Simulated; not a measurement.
Cost and result up the ladder for cis-PdI2(PEt3)2 (C12H30I2P2Pd) (47 atoms). Total charge 0; singlet. Geometry: PBE-D4/def2-SVP.

```xyz
47

C     0.557    0.592   -3.445
C     2.070    0.446   -3.595
C     0.324   -1.550   -1.532
C    -0.113   -2.480   -2.665
C    -1.914    0.319   -1.931
C    -2.506    1.722   -1.776
C     0.236    0.951    3.402
C    -0.762    2.100    3.527
C    -1.411   -0.570    1.594
C    -1.886   -1.414    2.778
C     1.422   -1.280    1.956
C     2.902   -0.950    1.747
I     2.425    3.004    1.586
I     0.979    3.649   -1.775
P    -0.066    0.266   -1.728
P     0.294    0.180    1.716
Pd    0.815    1.593   -0.045
H     0.006   -0.098   -4.119
H     0.244    1.628   -3.683
H     2.423   -0.580   -3.363
H     2.374    0.674   -4.636
H     2.597    1.157   -2.929
H    -0.131   -1.871   -0.574
H     1.422   -1.601   -1.372
H    -1.203   -2.417   -2.861
H     0.415   -2.257   -3.614
H     0.114   -3.535   -2.407
H    -2.156   -0.113   -2.926
H    -2.340   -0.373   -1.174
H    -2.081    2.434   -2.511
H    -3.607    1.696   -1.909
H    -2.280    2.141   -0.773
H     0.015    0.131    4.119
H     1.266    1.312    3.601
H    -1.806    1.778    3.336
H    -0.728    2.526    4.550
H    -0.510    2.912    2.817
H    -1.429   -1.170    0.663
H    -2.097    0.284    1.410
H    -1.195   -2.254    2.995
H    -1.989   -0.813    3.703
H    -2.881   -1.854    2.563
H     1.239   -1.682    2.976
H     1.090   -2.062    1.243
H     3.251   -0.157    2.438
H     3.527   -1.852    1.904
H     3.083   -0.567    0.721
```

The program on 4 threads of AMD EPYC 7R13 on a shared host and a share (37 GiB) of an NVIDIA H100 80GB HBM3. Times are rough, and most runs start from the orbitals of an earlier one. PBE0-D4/def2-TZVP serves as the yardstick here, not as an exact answer. Differences are given only for rows in sets of like size (and for xTB, whose basis is part of the method), since another set adds its own error. Binding counts from free atoms at the same level (C triplet, I doublet, P quartet, Pd singlet, H doublet; other spins of the atoms weren't run), without zero-point energy or a counterpoise term.

In the def2 sets I, Pd take a core potential; there is no spin–orbit coupling. Correlated methods freeze 30 core orbitals; core or outer-core shells of I, Pd are correlated, in sets that lack core-valence functions. Single mean-field runs in def2-SVP, def2-TZVP are fitted with def2-universal-jkfit. No other spin state of charge 0 was run. Another isomer (singlet) lies 0.56 eV lower at PBE0-D4/def2-TZVP; other spin states weren't run for this one.

Correlated methods converge slowly with the basis.

| level | functions | wall time |
| --- | --- | --- |
| PBE-D4/def2-SVP | 437 | 6 s |
| r2SCAN-D4/def2-TZVP | 766 | 8 s |
| PBE-D4/def2-TZVP (with forces) | 766 | 9.5 s |
| PBE0-D4/def2-SVP | 437 | 12 s |
| B97M-V/def2-TZVP | 766 | 14 s |
| PBE0-D4/def2-TZVP | 766 | 15 s |
| MP2/def2-TZVP | 766 | 16 s |

**Question.** Estimate what each level gives for the binding energy per atom (eV).

**Answer.** 
| level | binding energy per atom (eV) | difference from PBE0-D4/def2-TZVP (eV) | remarks |
| --- | --- | --- | --- |
| PBE-D4/def2-SVP | 4.00 | – | – |
| r2SCAN-D4/def2-TZVP | 3.92 | -0.01 | – |
| PBE-D4/def2-TZVP (with forces) | 3.98 | 0.05 | – |
| PBE0-D4/def2-SVP | 3.95 | – | – |
| B97M-V/def2-TZVP | 3.90 | -0.02 | – |
| PBE0-D4/def2-TZVP | 3.93 | 0.00 | – |
| MP2/def2-TZVP | 3.81 | -0.12 | test for broken spin undecided |
